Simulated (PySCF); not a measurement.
Ranking problems on computed properties.

All species are isolated and taken at one optimised geometry, non-relativistic unless stated; the electronic structure was computed with PySCF and density fitting.

The conformers computed, where there is a choice (atom-mapped SMILES and torsion angles):
- `[CH3:1][C@@H:2]([CH2:3][SiH:4]([F:5])[F:6])[CH:7]([F:8])[F:9]`: C1–C2–C3–Si4 -173°, C2–C3–Si4–F5 157°, C1–C2–C7–F8 169°
- `[CH2:1]=[C:2]([CH3:3])[SiH2:4][C@@:5]([F:6])([Cl:7])[CH2:8][SiH3:9]`: C1–C2–Si4–C5 -105°, C2–Si4–C5–F6 172°, Si4–C5–C8–Si9 68°
- `[CH2:1]=[C:2]([O:3][C:4]([F:5])([F:6])[F:7])[C:8]([F:9])([F:10])[F:11]`: C1–C2–O3–C4 3°, C2–O3–C4–F5 178°, C1–C2–C8–F9 -132°
- `[CH2:1]=[C:2]([CH3:3])[C:4](=[S:5])[C:6]#[C:7][CH2:8][C:9]([F:10])([F:11])[F:12]`: C1–C2–C4–S5 178°, C7–C8–C9–F10 178°
- `[CH3:1][CH2:2][CH2:3][Si@@H:4]([Cl:5])/[C:6]([F:7])=[CH:8]/[SiH3:9]`: C1–C2–C3–Si4 180°, C2–C3–Si4–Cl5 176°, C3–Si4–C6–F7 6°

The conformers of `F[C@H]1CCC[C@H](F)CCC1`, `C/N=C\C1=C(F)N(C)CC1` and `N#C[C@@H]1C[C@H](Cl)C[C@@H]1Cl` aren't listed.

**Question.** Rank by dipole moment, lowest first (PBE0/pcSseg-1 at GFN2-xTB geometries).
A. `C(CC(F)(F)F)#CC(C(C)=C)=S`
B. `C=C(OC(F)(F)F)C(F)(F)F`
C. `C[C@@H](C[SiH](F)F)C(F)F`
D. `C=C(C)[SiH2][C@@](F)(Cl)C[SiH3]`
E. `C#CC#CC#N`
F. `CCC[Si@@H](Cl)/C(F)=C/[SiH3]`
G. `[C-]#[N+]C#CC#C`

**Answer.** A (0.92 D), F (1.29 D), B (2.05 D), D (2.55 D), G (3.12 D), C (3.32 D), E (4.62 D).

**Question.** Rank by HOMO energy, lowest first (PBE0/pcSseg-1 at GFN2-xTB geometries).
A. `C=C(OC(F)(F)F)C(F)(F)F`
B. `CCC[Si@@H](Cl)/C(F)=C/[SiH3]`
C. `F[C@H]1CCC[C@H](F)CCC1`
D. `C=C(C)C(=S)C#CCC(F)(F)F`
E. `C#CC#CC#N`

**Answer.** A (-8.74 eV), C (-8.52 eV), E (-8.34 eV), B (-7.79 eV), D (-6.58 eV).

**Question.** Rank by HOMO–LUMO gap, highest first (PBE0/pcSseg-1 at GFN2-xTB geometries).
A. `C[C@@H](C[SiH](F)F)C(F)F`
B. `C/N=C\C1=C(F)N(C)CC1`
C. `C#CC#CC#N`
D. `C=C(C)[SiH2][C@@](F)(Cl)C[SiH3]`
E. `[C@H]1(C[C@@H]([C@@H](C1)C#N)Cl)Cl`
F. `C=C(OC(F)(F)F)C(F)(F)F`

**Answer.** A (10.07 eV), E (8.42 eV), F (7.69 eV), D (7.14 eV), C (5.83 eV), B (5.26 eV).

**Question.** Rank by smallest rotational constant, highest first (GFN2-xTB).
A. `[C-]#[N+]C#CC#C`
B. `CCC[Si@@H](Cl)/C(F)=C/[SiH3]`
C. `C(#CC#C)C#N`
D. `C[C@@H](C[SiH](F)F)C(F)F`
E. `FC(F)(F)C(=C)OC(F)(F)F`

**Answer.** A (1.420 GHz), C (1.348 GHz), D (0.752 GHz), E (0.607 GHz), B (0.382 GHz).

Cost: 10 timed runs behind this (PBE0/pcSseg-1 NMR shielding; inputs of 7 to 24 atoms) took 6 s to 3 min of wall time each (median 71 s), on one thread of various AMD EPYC, Arm Neoverse and Intel Xeon processors (where recorded). Some hosts were shared, so the times are rough.
